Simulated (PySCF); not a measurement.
I₄Zr (SMILES [I][Zr]([I])([I])[I]), singlet, at a GFN2-xTB geometry (such geometries of metal compounds can be far from the true shape) (core potentials on I, Zr).

The PySCF input:
```python
from pyscf import gto, scf, dft

mol = gto.M(
    atom='''
Zr   -0.000000    0.000000   -0.000000
I     2.185457   -0.649465   -1.611235
I     0.865279    0.403455    2.623475
I    -1.198477    2.334034   -0.953962
I    -1.852259   -2.088024   -0.058278
''',
    basis='def2-sv(p)',
    ecp={'I': 'def2-sv(p)', 'Zr': 'def2-sv(p)'},
    charge=0,
    spin=0,
    verbose=4,
)

mf = dft.RKS(mol)
mf.xc = 'b3lyp'
mf = mf.density_fit(auxbasis='def2-universal-jkfit')
mf.kernel()
```

Question: What does this run give for the number of basis functions, Mulliken (on the basis functions themselves) charges in atom order, HOMO-LUMO gap?

Answer: 
number of basis functions: 128
Mulliken (on the basis functions themselves) charges in atom order: Zr1 0.66, I2 -0.17, I3 -0.17, I4 -0.17, I5 -0.17
HOMO-LUMO gap: 4.02 eV
